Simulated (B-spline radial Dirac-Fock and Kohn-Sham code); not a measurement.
## Th²⁴⁺: scattering cross sections and density moments

System: thorium as Th²⁴⁺ in the configuration [Kr] 4d10 4f14 5s2 5p4.

Model: configuration-average Dirac-Fock orbitals. Program: a radial B-spline solver.

- Sum of ⟨r⟩: 18.75 bohr
- Sum of ⟨r²⟩: 8.453 bohr²
- Sum of ⟨1/r⟩: 733.99 per bohr
- Langevin diamagnetic susceptibility: -6.69 × 10⁻⁶ cm³/mol
- Lamb shielding (α²/3)Σ⟨1/r⟩: 13030 ppm

Coherent scattering is the Thomson cross section weighted by f₀², without anomalous dispersion; incoherent scattering is Klein-Nishina weighted by S. The Lamb formula is the non-relativistic shielding expression. Electron correlation is left out. A dash stands where the photon energy is too low for the impulse approximation behind that column.

| hν (keV) | coherent (b) | incoherent (b) | incoherent per electron (b) |
| --- | --- | --- | --- |
| 1 | 2880 | – | – |
| 2 | 2828 | – | – |
| 8.0478 | 2087 | 4.861 | 0.0736 |
| 17.4793 | 1091 | 11.46 | 0.174 |
| 50 | 274.3 | 22.19 | 0.336 |
| 100 | 90.62 | 25.29 | 0.383 |
| 500 | 5.049 | 18.37 | 0.278 |
| 1000 | 1.333 | 13.72 | 0.208 |

Incoherent scattering overtakes coherent scattering between 100 and 500 keV.

Values without a named source are computed, but for edge energies of neutral atoms, which are taken from tables.
